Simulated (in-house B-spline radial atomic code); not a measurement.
**The dubnium ion Db⁶⁺: [Ar] 3d10 4s1 4p6 4d10 4f14 5s2 5p6 5d10 5f14 6s2 6p6 (with a hole in an inner shell)**

Level of theory: Dirac-Hartree-Fock, average of configuration, Fermi nucleus of rms radius 5.95995 fm; calculated with a B-spline radial code for spherical atoms.

Effective charges: Z_r = [3n² - l(l+1)]/(2<r>) from the radius, Z_e = n√(-2ε) from the energy, and Slater's rules. Values are occupation-weighted means over j. An effective charge above Z reflects the relativistic contraction of the inner shells.

| shell | electrons | ε (eV) | <r> (bohr) | Z_r | Z_e | Slater |
| --- | --- | --- | --- | --- | --- | --- |
| 1s | 2 | -162180 | 0.01106 | 135.63 | 109.18 | 104.70 |
| 2s | 2 | -32267 | 0.04546 | 131.99 | 97.40 | 100.85 |
| 2p | 6 | -26212 | 0.04406 | 113.47 | 87.78 | 100.85 |
| 3s | 2 | -8658.6 | 0.1195 | 113.02 | 75.68 | 93.75 |
| 3p | 6 | -6981.9 | 0.1255 | 99.59 | 67.96 | 93.75 |
| 3d | 10 | -5463 | 0.1173 | 89.49 | 60.11 | 83.85 |
| 4s | 1 | -2503 | 0.2571 | 93.36 | 54.25 | 77.60 |
| 4p | 6 | -1929.9 | 0.2788 | 82.48 | 47.64 | 77.60 |
| 4d | 10 | -1366.8 | 0.2907 | 72.23 | 40.09 | 66.85 |
| 4f | 14 | -867.66 | 0.2782 | 64.71 | 31.94 | 55.45 |
| 5s | 2 | -678.09 | 0.5159 | 72.68 | 35.30 | 48.20 |
| 5p | 6 | -489.76 | 0.5814 | 62.78 | 30.00 | 48.20 |
| 5d | 10 | -288.07 | 0.6699 | 51.50 | 23.01 | 34.85 |
| 6s | 2 | -171.01 | 1.097 | 49.24 | 21.27 | 16.35 |
| 6p | 6 | -117.74 | 1.313 | 40.37 | 17.65 | 16.35 |
| 5f | 14 | -111.04 | 0.8456 | 37.25 | 14.28 | 23.45 |

The least bound orbital is 6p3/2 at -108.4 eV, and it is also the most diffuse (<r> = 1.382 bohr). The part-filled 4s shell lies below the filled 5f shell in orbital energy.

Spin-orbit splittings of the orbital energies (j = l + 1/2 above j = l - 1/2 when positive): 2p 7581 eV, 3p 1821 eV, 3d 333.3 eV, 4p 512.9 eV, 4d 89.01 eV, 4f 25.29 eV, 5p 139.5 eV, 5d 21.13 eV, 6p 28.03 eV, 5f 3.855 eV.

For the 1s electron the small component carries 17.5 % of the norm, the zero-frequency Breit interaction raises the level by 821.4 eV, self-energy by 616.3 eV, and vacuum polarisation lowers it by 191 eV.

The calculation behind this took 1.6 s of wall time on one thread (processor not recorded).
